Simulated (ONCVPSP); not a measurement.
**Th (Z = 90): excitation energies, all-electron against ONCV**

ONCVPSP 4.0.1 input, shortened (lines: element, Z, core and valence counts, functional; n l f; lmax; l rc ep ncon nbas qcut; lloc lpopt rc5 dvloc0; l nproj debl; icmod fcfact rcfact), LDA (Perdew-Wang 92), scalar-relativistic:

```
  Th 90.00   13    4  -001012      upf
    1    0    2.00
    2    0    2.00
    2    1    6.00
    3    0    2.00
    3    1    6.00
    3    2   10.00
    4    0    2.00
    4    1    6.00
    4    2   10.00
    4    3   14.00
    5    0    2.00
    5    1    6.00
    5    2   10.00
    6    0    2.00
    6    1    6.00
    6    2    2.00
    7    0    2.00
    3
    0    2.30    0.00    4    7    4.30
    1    2.15    0.00    4    8    4.20
    2    4.00    0.00    3    8    4.50
    3    3.80    0.03    3    6    3.30
    4    5    1.90    2.00
    0    2    2.80
    1    1    1.10
    2    1    2.30
    3    3    1.00
    2    0.70    0.85
```

In the f channel the program set the typed energies aside and used -0.147, 0.853, 1.853 Ha.

Energies are relative to the spin-unpolarised reference configuration 6s2 6p6 6d2 7s2; without spin polarisation the order of configurations can differ from experiment.

| valence configuration | charge | ΔE all-electron (eV) | error AE − PS (meV) |
| --- | --- | --- | --- |
| 6s2 6p6 6d1 7s0 | +3 | 38.586 | 0.0 |
| 6s2 6p6 6d2 7s1.5 | +0.5 | 2.901 | -1.2 |

(1) What are ΔE and the potential's error for 6s2 6p6 6d2 7s0?

(2) What are ΔE and the potential's error for 6s2 6p6 6d2 7s1?

Note: no bound ghost flagged; GHOST(+) flagged for s at 91.5 eV.

Results:

(1) ΔE = 19.562 eV all-electron; the error (AE − PS) is -11 meV.

(2) ΔE = 7.088 eV all-electron; the error (AE − PS) is -3.2 meV.

The ONCVPSP run behind this needed 4.2 s of wall time on one thread (processor not recorded).
